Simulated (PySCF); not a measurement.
**A survey of $^{29}$Si NMR shifts**

All values are calculated (PySCF 2.14): geometry from GFN2-xTB, σ from GIAO-PBE0/pcSseg-1. Gas phase, equivalent nuclei averaged, relativity neglected, one conformer.

Shieldings were converted by a linear fit to measured shifts: $^{29}$Si: δ = 279.94 − 0.822σ (rms 8.9 ppm, 72 shifts, 25.8 ppm with the 6 outliers that the fit left out vs TMS, solution or neat liquid). Occasional misses reach two or three times the rms, and more in compound classes unlike the fitted ones.

Q: Give the $^{29}$Si shifts of `FC(F)=C(F)[SiH2]S[SiH3]`, `C[SiH2]/C=C(/CF)[SiH2]P`, `FC[C@@H]1C[C@H]1[SiH2][SiH2]P`, `C=Cc1cccc(F)c1O[SiH3]`, `C[C@@H]1[SiH2]C[C@@H]1N([SiH3])[SiH3]`, `C=C1C[C@@](C#N)(CC#N)[SiH2]1`.

A: 
```tsv
compound	environment	δ (ppm)
[F:1][C:2]([F:3])=[C:4]([F:5])[SiH2:6][S:7][SiH3:8]	Si6: silicon bonded to C, S, 2 H	-40.4
[F:1][C:2]([F:3])=[C:4]([F:5])[SiH2:6][S:7][SiH3:8]	Si8: silicon bonded to S, 3 H	-50.5
[CH3:1][SiH2:2]/[CH:3]=[C:4](/[CH2:5][F:6])[SiH2:7][PH2:8]	Si2: silicon bonded to 2 C, 2 H	-53.8
[CH3:1][SiH2:2]/[CH:3]=[C:4](/[CH2:5][F:6])[SiH2:7][PH2:8]	Si7: silicon bonded to C, P, 2 H	-59.2
[F:1][CH2:2][C@@H:3]1[CH2:4][C@H:5]1[SiH2:6][SiH2:7][PH2:8]	Si6: silicon bonded to C, Si, 2 H	-58.6
[F:1][CH2:2][C@@H:3]1[CH2:4][C@H:5]1[SiH2:6][SiH2:7][PH2:8]	Si7: silicon bonded to P, Si, 2 H	-84.8
C=Cc1cccc(F)c1O[SiH3]	silicon bonded to O, 3 H	-33.2
[CH3:1][C@@H:2]1[SiH2:3][CH2:4][C@@H:5]1[N:6]([SiH3:7])[SiH3:8]	Si3: silicon bonded to 2 C, 2 H, in a 4-membered ring	-46.1
[CH3:1][C@@H:2]1[SiH2:3][CH2:4][C@@H:5]1[N:6]([SiH3:7])[SiH3:8]	Si7/8: silicon bonded to N, 3 H (×2)	-50.5
C=C1C[C@@](C#N)(CC#N)[SiH2]1	silicon bonded to 2 C, 2 H, in a 4-membered ring	-25.8
```

Q: Order these by $^{29}$Si shift, lowest first.
A. CCN(C)[SiH2]P
B. Cc1ccc([SiH3])c(C(=O)F)c1
C. O=Cc1cccc2c1C=C[SiH2]2

A: B (-63.3 ppm, silicon bonded to C, 3 H), C (-45.0 ppm, silicon bonded to 2 C, 2 H, in a 5-membered ring), A (-33.1 ppm, silicon bonded to N, P, 2 H).

Cost: 9 timed runs behind this (PBE0/pcSseg-1 NMR shielding; inputs of 13 to 23 atoms) needed 25 s to 3.4 min of wall time each (median 71 s), on one thread of various Arm Neoverse and Intel Xeon processors (where recorded). Some hosts were shared, so the times are rough.
